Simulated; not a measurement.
The nuclear charge of the nobelium ion No2+ is varied continuously with 100 electrons held in [Rn] 5f14. All-electron calculation, scalar-relativistic Kohn-Sham, PBEsol, spin-polarised, spherical densities, finite nucleus; Fermi nuclear charge, rms radius 5.9 fm (estimated from 0.836 A^(1/3) + 0.57 fm). Program: a radial shooting solver on a logarithmic mesh with Libxc functionals. By the Hellmann-Feynman theorem dE/dZ = E(electron-nucleus)/Z, the electronic potential at the nucleus (averaged over a nucleus of fixed radius). The scalar-relativistic energy here is not variational (the density holds large components alone), so the two differ by a part that grows with Z.

Z      E (hartree)  E(electron-nucleus)/Z (hartree)  HOMO  e(HOMO) (eV)  <r> HOMO (bohr)
101    -35599.9377                         -909.510    5f        -6.973            1.141
101.1  -35692.4278                         -911.160    5f        -8.216            1.129
101.2  -35785.0892                         -912.812    5f        -9.501            1.118
101.3  -35877.9221                         -914.465    5f       -10.824            1.108
101.4  -35970.9266                         -916.121    5f       -12.182            1.098
101.5  -36064.1031                         -917.778    5f       -13.573            1.089
101.6  -36157.4517                         -919.438    5f       -14.995            1.080
101.7  -36250.9726                         -921.099    5f       -16.447            1.071
101.8  -36344.6662                         -922.763    5f       -17.927            1.063
101.9  -36438.5326                         -924.429    5f       -19.435            1.055
102    -36532.5721                         -926.098    5f       -20.969            1.047
102.1  -36626.7850                         -927.768    5f       -22.528            1.040
102.2  -36721.1715                         -929.441    5f       -24.112            1.033
102.3  -36815.7319                         -931.117    5f       -25.720            1.026
102.4  -36910.4665                         -932.795    5f       -27.352            1.019
102.5  -37005.3755                         -934.475    5f       -29.006            1.012
102.6  -37100.4592                         -936.159    5f       -30.683            1.006
102.7  -37195.7179                         -937.844    5f       -32.382           0.9997
102.8  -37291.1519                         -939.532    5f       -34.103           0.9936
102.9  -37386.7615                         -941.223    5f       -35.844           0.9877
103    -37482.5469                         -942.917    5f       -37.607           0.9819

The central difference of E at Z = 102 is -941.262 hartree, to compare with the third column; the second derivative is -17.3 hartree.

Timing: 21 timed runs behind this took 0.36 to 0.39 s of wall time each (median 0.38 s), on one thread (processor not recorded).
